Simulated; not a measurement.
Input file for CH₂F₄Ge (`[F][GeH2][C](F)(F)F`):

```yaml
crystal:
  periodic: [false, false, false]
  atoms:
    - {symbol: F, position_ang: [-1.251219, -1.751951, 0.323457]}
    - {symbol: Ge, position_ang: [0.279231, -0.961997, 0.133978]}
    - {symbol: C, position_ang: [-0.166258, 0.973354, -0.155734]}
    - {symbol: F, position_ang: [-0.911982, 1.164369, -1.249839]}
    - {symbol: F, position_ang: [0.965693, 1.684652, -0.313528]}
    - {symbol: F, position_ang: [-0.827687, 1.502571, 0.879655]}
    - {symbol: H, position_ang: [0.948946, -1.537555, -1.114532]}
    - {symbol: H, position_ang: [1.055274, -1.130543, 1.440844]}
basis:
  gaussian: {orbitals: def2-SVP}
correlation: {method: ccsd_t}
```

```sh
$ dft run in.yaml --threads 4 --pin off --events-out ev --progress --plain
```

Output of the program, abridged:

```
Functional definition: HF
1084 factors; integrals over basis functions are off by at most 1.5e-3 eV
mean field evaluation 1: about -68338.5721 eV, gradient 4.7e1 eV
mean field evaluation 2: about -68338.6690 eV, gradient 4.8e1 eV
mean field evaluation 4: about -68343.0877 eV, gradient 3.2e0 eV
mean field evaluation 8: about -68343.1320 eV, gradient 3.0e-1 eV
mean field -68343.13223549 eV, -2511.5637850154 hartree, gradient 2.6e-6 eV, S^2 0.000000; 0 other end points of the search recorded, 0 dependent functions left out
14 core orbitals not correlated: weight in the atoms' cores, before any rotation towards them, 1.000 or more for the frozen orbitals, at most 0.000 for the correlated occupied ones
reference -68343.13223549 eV, -2511.5637850154 hartree; 24, 24 occupied and 74, 74 virtual orbitals, 1084 factors
second order -29.73254550 eV of doubles, -0.00000000 eV of singles
cycle   1  -29.31284731 eV  change    4.2e-1 eV  update   1.2e-1
cycle   2  -30.00845486 eV  change   -7.0e-1 eV  update   3.5e-2
cycle   3  -30.16745379 eV  change   -1.6e-1 eV  update   1.8e-2
cycle   4  -30.15394063 eV  change    1.4e-2 eV  update   3.6e-3
cycle   5  -30.15068927 eV  change    3.3e-3 eV  update   1.6e-3
cycle   6  -30.15143321 eV  change   -7.4e-4 eV  update   4.3e-4
cycle   7  -30.15125562 eV  change    1.8e-4 eV  update   1.3e-4
cycle   8  -30.15114105 eV  change    1.1e-4 eV  update   4.3e-5
cycle   9  -30.15114464 eV  change   -3.6e-6 eV  update   1.3e-5
perturbative correction -0.62461435 eV, -0.0229541540 hartree
Total energy: -68373.90799448 eV, -2512.6947732978 hartree
```

Hardware: 4 threads of a server CPU on a shared host. Wall time 12 s, peak host memory 0.63 GiB.

Correlation energy per correlated electron: -0.641 eV. T1 diagnostic: 0.0120.

Hardware for the timed runs behind this: 4 threads of Arm Neoverse V1. The machines were shared, and the program was a development build.
